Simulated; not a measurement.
Reactions of CH$_{4}$BNO$_{2}$ (`NB(O)C=O`).

Isolated molecules relaxed with PBE0-D4/def2-TZVP; ΔE leaves out vibrations. CBS: MP2 limit from def2 TZ/QZ plus the TZ coupled-cluster correction, frozen cores. This one scheme is used for every species. Functionals use def2-TZVPP. def2 core potentials past Kr. For Ga, Ge, Te outer-core shells are correlated without core-valence functions, which leaves a few kJ/mol of doubt a bond. Scalar relativity is left out up to krypton. Each species was taken in one conformer, which may not be the lowest.

```json
{"reaction": "`NB(O)C=O` + `OC([SiH3])N[SiH3]` → `O=CB(O)[SiH3]` + `NC(O)N[SiH3]`", "MP2/CBS(def2) (kcal/mol)": "36.5", "CCSD/CBS(def2) (kcal/mol)": "34.8", "PBE0-D4 (kcal/mol)": "33.4"}
{"reaction": "`NB(O)C=O` + `CC(N)O` → `NBO` + `CC(O)NC=O`", "MP2/CBS(def2) (kcal/mol)": "-11.5", "CCSD/CBS(def2) (kcal/mol)": "-9.7", "PBE0-D4 (kcal/mol)": "-13.1"}
{"reaction": "`NB(O)C=O` + `[BH2][GaH][CH3]` → `BB(N)O` + `[CH3][GaH][CH]=O`", "MP2/CBS(def2) (kcal/mol)": "9.8", "CCSD/CBS(def2) (kcal/mol)": "10.2", "PBE0-D4 (kcal/mol)": "10.0"}
{"reaction": "`NB(O)C=O` + `OC(F)C1C=C1` → `NB(O)C1C=C1` + `O=CC(O)F`", "MP2/CBS(def2) (kcal/mol)": "-1.1", "CCSD/CBS(def2) (kcal/mol)": "-0.3", "PBE0-D4 (kcal/mol)": "-0.8"}
{"reaction": "`NB(O)C=O` + `C=[C]([GeH3])[TeH]` → `NB(O)[TeH]` + `C=[C]([GeH3])C=O`", "MP2/CBS(def2) (kcal/mol)": "-17.6", "CCSD/CBS(def2) (kcal/mol)": "-17.1", "PBE0-D4 (kcal/mol)": "-19.0"}
{"reaction": "`NB(O)C=O` + `O[SiH3]` → `NB(O)O[SiH3]` + `C=O`", "MP2/CBS(def2) (kcal/mol)": "-27.2", "CCSD/CBS(def2) (kcal/mol)": "-27.7", "PBE0-D4 (kcal/mol)": "-25.9"}
{"reaction": "`NB(O)C=O` + `CC[SiH2]F` → `NB(O)[SiH2]F` + `CCC=O`", "MP2/CBS(def2) (kcal/mol)": "7.9", "CCSD/CBS(def2) (kcal/mol)": "7.4", "PBE0-D4 (kcal/mol)": "5.2"}
{"reaction": "`NB(O)C=O` + NH₃ → `NB(N)O` + `C=O`", "MP2/CBS(def2) (kcal/mol)": "-17.2", "CCSD/CBS(def2) (kcal/mol)": "-17.2", "PBE0-D4 (kcal/mol)": "-16.2"}
{"reaction": "`NB(O)C=O` + `[OH][GeH3]` → `O=C[O][GeH3]` + `NBO`", "MP2/CBS(def2) (kcal/mol)": "-12.8", "CCSD/CBS(def2) (kcal/mol)": "-11.6", "PBE0-D4 (kcal/mol)": "-14.2"}
{"reaction": "`NB(O)C=O` + NH₃ → `NC=O` + `NBO`", "MP2/CBS(def2) (kcal/mol)": "-10.4", "CCSD/CBS(def2) (kcal/mol)": "-9.0", "PBE0-D4 (kcal/mol)": "-12.8"}
```

Give the CCSD(T)/CBS values in the same order. (Estimate.)

The program gave: 34.2, -10.0, 9.9, -0.6, -16.9, -27.1, 7.2, -16.5, -12.1, -9.0 kcal/mol.

Largest T1 diagnostic: 0.016, for `O=CB(O)[SiH3]`.

Wall-clock times of runs on species here (4 to 14 atoms): PBE0-D4/def2-TZVPP single point (27 runs), 0.3 to 5.5 s each on 2 to 4 threads; PBE0-D4/def2-TZVP relaxation (27 runs), 1.9 s to 4.2 min each on 2 to 4 threads, plus one NVIDIA H100 GPU for one of the runs; CCSD(T)/def2-TZVPP single point (27 runs), 1 s to 16 min each on 2 to 4 threads, plus one NVIDIA H100 GPU for 2 of the runs; PBE0-D4/def2-TZVP vibrational analysis (21 runs), 4 s to 3.2 min each on 2 to 4 threads, plus one NVIDIA H100 GPU for one of the runs. They ran on various AMD EPYC, Arm Neoverse and Intel Xeon processors (where recorded). Some hosts and some GPUs were shared with other jobs. The program was a development build.
